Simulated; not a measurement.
One change: `COB(N)N` becomes `CC(C)OB(N)N`.

PBE0-D4/def2-TZVP geometries, multiplicity 1. Each molecule was computed in one conformer, which needn't be the lowest.

```csv
property,`COB(N)N`
HOMO energy (ωB97M-V/def2-TZVPP) / eV,-9.15
HOMO energy (PBE/def2-TZVPP) / eV,-5.32
HOMO energy (B3LYP/def2-TZVPP) / eV,-6.52
HOMO–LUMO gap (ωB97M-V/def2-TZVPP) / eV,11.34
LUMO energy (PBE0/def2-TZVPP) / eV,0.90
LUMO energy (B3LYP/def2-TZVPP) / eV,0.55
```

Task: Give the same properties after the change, and the shifts. (Best estimate.)

Result: The calculation gave: 
| property | `CC(C)OB(N)N` | shift |
| --- | --- | --- |
| HOMO energy (ωB97M-V/def2-TZVPP) / eV | -9.12 | 0.03 |
| HOMO energy (PBE/def2-TZVPP) / eV | -5.30 | 0.02 |
| HOMO energy (B3LYP/def2-TZVPP) / eV | -6.49 | 0.03 |
| HOMO–LUMO gap (ωB97M-V/def2-TZVPP) / eV | 11.30 | -0.04 |
| LUMO energy (PBE0/def2-TZVPP) / eV | 0.86 | -0.04 |
| LUMO energy (B3LYP/def2-TZVPP) / eV | 0.52 | -0.03 |

B3LYP here is the variant with VWN-RPA as its local correlation; programs differ in this.

Positive LUMOs are unbound, so they and the gaps depend on the basis.

Wall time of a run on species here: PBE0-D4/def2-TZVP vibrational analysis, 1.8 min. It ran on 4 threads of Arm Neoverse V2. Shared host; development build.
